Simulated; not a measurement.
Q: The mean radii <r> (bohr) of the occupied orbitals of an atom or ion are listed with their occupations. Calculated with a radial shooting solver on a logarithmic mesh with Libxc functionals: Dirac Kohn-Sham, AM05, spin-unpolarised, spherical densities, finite nucleus; Fermi nuclear charge, rms radius of each element as measured or else 0.836 A^(1/3) + 0.57 fm.

orbital  occ.      <r>
1s1/2       2  0.01389
2s1/2       2  0.05753
2p1/2       2  0.04662
2p3/2       4  0.05671
3s1/2       2   0.1497
3p1/2       2   0.1407
3p3/2       4   0.1589
3d3/2       4   0.1370
3d5/2       6   0.1424
4s1/2       2   0.3260
4p1/2       2   0.3244
4p3/2       4   0.3608
4d3/2       4   0.3580
4d5/2       6   0.3690
4f5/2       6   0.3597
4f7/2       8   0.3652
5s1/2       2   0.6829
5p1/2       2   0.7114
5p3/2       4   0.7912
5d3/2       4   0.8919
5d5/2       6   0.9206
6s1/2       2    1.510
6p1/2       2    1.688
6p3/2       4    1.919
5f5/2       2    1.537
7s1/2       2    3.758

Name the element and its charge. Open shells, if any, fill j = l - 1/2 first.

A: Z = 91, protactinium, charge +1: Pa+ in [Rn] 5f2 7s2. The 1s radius gives Z: for a bare nucleus <r> = (2 gamma + 1)/(2Z) with gamma = sqrt(1 - (Z/c)^2), 0.01371 bohr for Z = 91, and screening makes it slightly larger (0.01389 here). The occupations add up to 90, and the charge is Z minus that.

Run time: the calculation behind this took 0.29 s of wall time on one thread (processor not recorded).
